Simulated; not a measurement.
Values are calculated unless marked as measured or tabulated.
Fm V, configuration [Rn] 5f8 6d2 (not the ground configuration).

Code: a radial shooting solver on a logarithmic mesh with Libxc functionals. Model: scalar-relativistic Kohn-Sham, PBE, spin-unpolarised, spherical densities, point nucleus.

Energy parts (eV):
| part | energy |
|---|---|
| total | -945021.83 |
| kinetic | 1161560.26 |
| electron-nucleus | -2433070.51 |
| Hartree | 341408.86 |
| exchange-correlation | -14920.45 |

Orbitals (lengths in bohr, moments of r in powers of bohr):
| orbital | occ. | eigenvalue (eV) | <r^4> |
|---|---|---|---|
| 1s | 2 | -143055.9 | 1.227e-07 |
| 2s | 2 | -27691.76 | 0.00001610 |
| 2p | 6 | -22206.58 | 0.00001625 |
| 3s | 2 | -7219.068 | 0.0005670 |
| 3p | 6 | -5727.338 | 0.0007310 |
| 3d | 10 | -4610.357 | 0.0005720 |
| 4s | 2 | -1971.152 | 0.01099 |
| 4p | 6 | -1486.339 | 0.01609 |
| 4d | 10 | -1060.749 | 0.01975 |
| 4f | 14 | -630.5279 | 0.02002 |
| 5s | 2 | -500.5689 | 0.1771 |
| 5p | 6 | -344.7436 | 0.2997 |
| 5d | 10 | -197.9145 | 0.5551 |
| 6s | 2 | -113.6714 | 3.584 |
| 6p | 6 | -73.7393 | 8.129 |
| 5f | 8 | -61.8980 | 2.260 |
| 6d | 2 | -38.8589 | 30.22 |
| 7s | 0 | -36.4538 | 80.54 |
| 7p | 0 | -26.9077 | 182.5 |

The highest occupied level is 6d at -38.859 eV. The density falls to 0.001 e/bohr^3 at r = 3.49 bohr. Summed over all electrons, <r^2> = 48.82 bohr^2, which gives a Langevin (diamagnetic) susceptibility term of -38.7 x 10^-6 cm^3/mol.

The run behind this took 0.28 s of wall time on one thread (processor not recorded).
